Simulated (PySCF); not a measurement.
Spin-state energies of [Ru(NCH)6]2+

The complex [Ru(NCH)6]2+ (charge +2) contains Ru(II), shell d6. The structure is a PBE0-D3(BJ)/def2-SVP, IEF-PCM water geometry optimised for multiplicity 1; coordination octahedral, point group Oh, metal–donor distances 2.00 Å.

The d shell alone is too small an active space for [Ru(NCH)6]2+ (an active orbital has only 0.62 squared overlap with the free ion's shell): its levels, fitted parameters, g values and moments show what this model gives and aren't sound predictions.

```
19

Ru    0.0000    0.0000    0.0000
N     1.9951    0.0000    0.0000
C     3.1432    0.0000    0.0000
H     4.2292    0.0000    0.0000
N    -1.9951    0.0000    0.0000
C    -3.1432    0.0000    0.0000
H    -4.2292    0.0000    0.0000
N     0.0000    1.9951    0.0000
C     0.0000    3.1432    0.0000
H     0.0000    4.2292    0.0000
N     0.0000   -1.9951    0.0000
C     0.0000   -3.1432    0.0000
H     0.0000   -4.2292    0.0000
N     0.0000    0.0000    1.9951
C     0.0000    0.0000    3.1432
H     0.0000    0.0000    4.2292
N     0.0000    0.0000   -1.9951
C     0.0000    0.0000   -3.1432
H     0.0000    0.0000   -4.2292
```

Method (PySCF 2.14, density fitting): CASSCF(6,5) with orbitals averaged over all microstates of the shell, strongly contracted NEVPT2 on the averaged canonical orbitals; basis x2c-TZVPall on the metal, x2c-SVPall elsewhere; spin-free X2C; IEF-PCM water; spin-orbit coupling by state interaction with the mean-field operator over all roots.

The unrestricted Kohn–Sham energies use the same basis, Hamiltonian, solvent and geometry. All energies are vertical, in cm⁻¹ above the lowest state with 2S+1 = 5; a negative value means that the lower spin is more stable. A dash marks a spin without a sound unrestricted solution.

| method | 2S+1 = 3 | 2S+1 = 1 |
| --- | --- | --- |
| CASSCF | -18516 | -45455 |
| NEVPT2 | -25209 | -57985 |
| TPSSh | – | -60625 |
| B3LYP | – | -59766 |

(1) How does exact exchange act on the 2S+1 = 1 state?

The functionals differ in more than their exact exchange.

The active space of the d orbitals alone lacks metal–ligand bonding pairs, which usually tilts NEVPT2 towards high spin.

## Answers

(1) From TPSSh (10 % exact exchange) to B3LYP (20 %) it moves by +859 cm⁻¹ against the high-spin state, so more exact exchange favours high spin, the usual trend.

Time and hardware: 3 timed runs behind this (inputs of 19 atoms) needed 57 s to 5.1 min of wall time each, on one thread of Arm Neoverse V2. The hosts were shared, so the times are rough.
